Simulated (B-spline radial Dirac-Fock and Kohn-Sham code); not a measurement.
**Subshell cross sections of Cf²⁺, photon energy 151 eV**

System: the Cf²⁺ ion, configuration [Rn] 5f10.

Calculated with an atomic code on a B-spline grid, using Dirac-Hartree-Slater photoionisation with all multipoles and Dirac-Fock thresholds. The asymmetry parameter β is from the dipole term alone. Kinetic energies are from the vacuum level. Open shells are spread statistically over j, without multiplet splitting.

| subshell | electrons | binding (eV) | kinetic (eV) | σ (kb) | β |
| --- | --- | --- | --- | --- | --- |
| 5d5/2 | 6 | 148.1 | 2.87 | 2170 | -0.16 |
| 5f5/2 | 4.29 | 22.79 | 128.2 | 1380 | 0.82 |
| 5f7/2 | 5.71 | 21.06 | 129.9 | 1550 | 0.90 |
| 6s | 2 | 78.99 | 72.01 | 50.5 | -0.63 |
| 6p1/2 | 2 | 53.61 | 97.39 | 140 | 1.32 |
| 6p3/2 | 4 | 39.96 | 111.0 | 126 | -0.22 |

Branching ratios of the spin-orbit partners (statistical value in brackets): 5f 1.13 (1.33), 6p 0.90 (2.00).

At such low photon energies correlation between channels can change these cross sections by tens of per cent.

Run: 5.2 s of CPU time on 1 thread of Neoverse-V2 (shared host), peak memory 0.47 GiB.
